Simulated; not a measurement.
`NB1CC1=O` → `BC(=O)N=C`  (isomerisation)

Program: an electronic-structure code. Geometries: PBE0-D4/def2-TZVP. ΔE: electronic, gas phase. CCSD(T)/CBS adds triple-zeta CCSD(T) − MP2 to the extrapolated MP2 energy (def2 sets, frozen cores). Functionals use def2-TZVPP. HSE06 is defined as in plane-wave codes. Each species was taken in one conformer, which may not be the lowest. Close contacts that the SMILES don't draw, and that count in the energies: O···B 1.66 Å in `BC(=O)N=C`.

Q: Is it downhill or uphill in electronic energy at CCSD(T)/CBS, and by how much? (Best estimate.)

A: the program gave: Uphill: ΔE = +22.2 kcal/mol.

Q: What do these levels give: LDA (SPW92), PBE-D4, BLYP-D4, HSE06, RPA@PBE/def2-TZVPP, HF/CBS(def2)? (An estimate is asked.)

A: The calculation gave: LDA (SPW92) 22.7, PBE-D4 20.0, BLYP-D4 17.1, HSE06 22.8, RPA@PBE/def2-TZVPP 17.8, HF/CBS(def2) 20.7 kcal/mol.

Largest T1 diagnostic among the species: 0.018.

From PBE to PBE0 (25 % exact exchange), in def2-TZVPP and without D4, ΔE moves by +2.8 kcal/mol. At CCSD(T), def2-SVP lies −3.0 kcal/mol from the extrapolated value and def2-TZVPP −1.6 kcal/mol. Leaving LDA and LC-ωPBE aside and taking each functional with its dispersion term where it has one, the values, not all of them listed here, spread over 6.6 kcal/mol, from BLYP-D4 to PBE-QIDH. LDA lies +2.6 kcal/mol from PBE without D4.

Wall-clock times of runs on species here (9 atoms): BLYP-D4/def2-TZVPP single point (2 runs), 1.9 to 2.4 s each; LC-wPBE/def2-TZVPP single point (2 runs), 2.6 s each; PBE0-D4/def2-TZVP relaxation (2 runs), 40 to 45 s each; PBE0-D4/def2-TZVP vibrational analysis (2 runs), 1.9 to 2 min each. They ran on 2 threads of Arm Neoverse V2. The hosts were shared with other jobs. The program was a development build.
